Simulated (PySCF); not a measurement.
## Bonding in `COc1c(Cl)ccoc1=O`

Species: C₆H₅ClO₃.
Numbering: `[CH3:1][O:2][c:3]1[c:4]([Cl:5])[cH:6][cH:7][o:8][c:9]1=[O:10]` (hydrogens: H11, H12, H13 on C1; H14 on C6; H15 on C7)

Geometry (GFN2-xTB, Å), atoms numbered from 1 in this order:
```
atom  x, y, z in Å
C1    -2.5110    0.6796    0.0973
O2    -1.5448   -0.2508    0.5525
C3    -0.2536   -0.1624    0.1793
C4     0.6145   -1.1072    0.6673
Cl5    0.0325   -2.3399    1.7147
C6     1.9907   -1.0851    0.3222
C7     2.4159   -0.1067   -0.4996
O8     1.5992    0.8293   -0.9926
C9     0.2619    0.8821   -0.7122
O10   -0.3796    1.7742   -1.2152
H11   -2.6079    0.6584   -0.9889
H12   -2.2707    1.6950    0.4145
H13   -3.4426    0.3560    0.5600
H14    2.6574   -1.8317    0.7134
H15    3.4338    0.0172   -0.8345
```

Bond orders from the PBE0/pcSseg-1 density (PySCF). Geometry: GFN2-xTB, one conformer, isolated molecule.

(1) How far do the computed orders between heavy atoms stray from the drawn ones?

(2) Set the Mayer orders of the bonds between heavy atoms beside their lengths.

Results:

(1) The largest departure is 0.537, at O8–C9 (drawn aromatic, 0.963), counting aromatic bonds as 1.5. Drawn single, order above 1.12: C4–Cl5 (1.173). Drawn single, order below 0.88: C1–O2 (0.859). The bonds drawn aromatic range from 0.96 to 1.68.

(2) 
| bond | drawn as | length (Å) | Mayer order |
| --- | --- | --- | --- |
| C1–O2 | single | 1.416 | 0.859 |
| O2–C3 | single | 1.347 | 1.091 |
| C3–C4 | aromatic | 1.373 | 1.368 |
| C4–Cl5 | single | 1.719 | 1.173 |
| C4–C6 | aromatic | 1.419 | 1.173 |
| C6–C7 | aromatic | 1.347 | 1.675 |
| C7–O8 | aromatic | 1.336 | 1.053 |
| O8–C9 | aromatic | 1.367 | 0.963 |
| C9–O10 | double | 1.208 | 1.883 |
| C9–C3 | aromatic | 1.467 | 1.068 |

Bonds between the same two heavy elements. C–O: lowest C1–O2 (0.859, 1.416 Å), highest C9–O10 (1.883, 1.208 Å); in 1 of the 10 pairs the longer bond (by over 0.003 Å) has the higher order (by 0.02 or more). C–C: lowest C9–C3 (1.068, 1.467 Å), highest C6–C7 (1.675, 1.347 Å).

Question: And the bonds to hydrogen?

Answer: C–H: 0.95 to 0.96 (5 bonds).

Question: Sum the orders of all bonds at each heavy atom with more than one neighbour and set the sums beside the valence in the SMILES.

Answer: C1 3.748 (drawn 4), O2 1.950 (drawn 2), C3 3.527 (drawn 4), C4 3.714 (drawn 4), C6 3.795 (drawn 4), C7 3.691 (drawn 4), O8 2.016 (drawn 2), C9 3.914 (drawn 4). Orders between atoms that aren't bonded are not in these sums.

For a closed shell the Mayer order of atoms A and B is Σ (PS)μν (PS)νμ over the basis functions μ on A and ν on B, with P the density and S the overlap matrix.

Run time: the PBE0/pcSseg-1 NMR shielding run behind this (15 atoms in its input) took 38 s of wall time on one thread (processor not recorded).
